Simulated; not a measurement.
Consider the redistribution: `C[Si](Cl)(Cl)I` + `[CH3][Al]([Cl])[I]` → `Cl[Si](Cl)(I)I` + `[CH3][Al]([CH3])[Cl]`.

Isolated molecules relaxed with PBE0-D4/def2-TZVP; ΔE leaves out vibrations. CCSD(T)/CBS is the MP2 limit (def2-TZVPP, def2-QZVPP) plus CCSD(T) − MP2 in def2-TZVPP, frozen cores. Functionals use def2-TZVPP. B3LYP here is the variant with VWN-RPA as its local correlation; programs differ in this. def2 core potentials past Kr. For I outer-core shells are correlated without core-valence functions, which leaves a few kJ/mol of doubt a bond.

`C[Si](Cl)(Cl)I`:

Cartesian coordinates in Å:
```
C -0.028 0.153 -1.057
Si 0.089 -0.118 0.764
Cl 0.922 -1.942 1.153
Cl 1.275 1.312 1.613
I -2.109 -0.025 1.795
H 0.970 0.108 -1.499
H -0.466 1.131 -1.261
H -0.654 -0.619 -1.509
```

`[CH3][Al]([Cl])[I]`:

Z-matrix (Å, degrees):
```
C
Al 1 1.932
H 1 1.091 2 111.9
H 1 1.094 2 110.2 3 121.0
H 1 1.094 2 110.2 3 -121.0
Cl 2 2.093 1 120.5 3 179.7
I 2 2.465 1 122.8 3 -0.4
```

`Cl[Si](Cl)(I)I`:

Z-matrix (Å, degrees):
```
Si
Cl 1 2.033
I 1 2.416 2 109.4
I 1 2.416 2 109.4 3 121.5
Cl 1 2.033 2 108.4 3 -119.2
```

`[CH3][Al]([CH3])[Cl]`:

Cartesian coordinates in Å:
```
C -1.295 1.034 -0.589
Al 0.401 0.098 -0.443
C 0.911 -1.112 0.988
Cl 1.834 0.410 -1.965
H -1.356 1.650 -1.488
H -2.129 0.324 -0.605
H -1.455 1.681 0.279
H 1.149 -2.103 0.591
H 0.125 -1.227 1.739
H 1.814 -0.755 1.493
```

```tsv
level	ΔE (kcal/mol)
r2SCANh-D4	23.1
ωB97X-V	22.9
ωB97M-V	22.6
B3LYP	22.3
r2SCANh	23.2
LC-ωPBE	23.2
MP2/def2-TZVPP	23.1
CCSD/def2-TZVPP	24.4
```

What does CCSD(T)/CBS give? (Best estimate.)

Computed: +22.5 kcal/mol. The listed levels differ from it by 0.6, 0.4, 0.1, -0.2, 0.7, 0.7, 0.6, 1.9 kcal/mol.

Largest T1 diagnostic among the species: 0.009.

From BLYP to BHLYP (50 % exact exchange), in def2-TZVPP and without D4, ΔE moves by +3.3 kcal/mol. In def2-TZVPP, CCSD(T) changes the Hartree–Fock value by −3.6 kcal/mol (the triples alone add −0.5 kcal/mol) and MP2 changes it by −4.3 kcal/mol. The D4 term adds −0.9 kcal/mol with B3LYP and −0.4 kcal/mol with PBE0; it sums over pairs of atoms, weighted by their polarisabilities, and B3LYP, whose exchange is more repulsive, gets the larger term.

CCSD(T)/CBS has its own doubt, a few kJ/mol and more with outer-core shells, so smaller differences from it don't rank the levels.

Wall times of runs on species here (5 to 10 atoms): LC-wPBE/def2-TZVPP single point, 3.2 s on 4 threads; r2SCANh-D4/def2-TZVPP single point (4 runs), 4.5 to 8.5 s each on 2 to 4 threads; wB97X-V/def2-TZVPP single point (4 runs), 5.5 to 13 s each on 2 to 4 threads; wB97M-V/def2-TZVPP single point (4 runs), 7.5 to 18 s each on 2 to 4 threads; PBE0-D4/def2-TZVP relaxation (4 runs), 20 to 31 s each on 2 to 4 threads; PBE0-D4/def2-TZVP vibrational analysis (4 runs), 96 s to 3.2 min each on 2 to 4 threads. They ran on Arm Neoverse V1 or Intel Xeon Platinum 8581C (where recorded). Some hosts were shared, and the program was a development build.
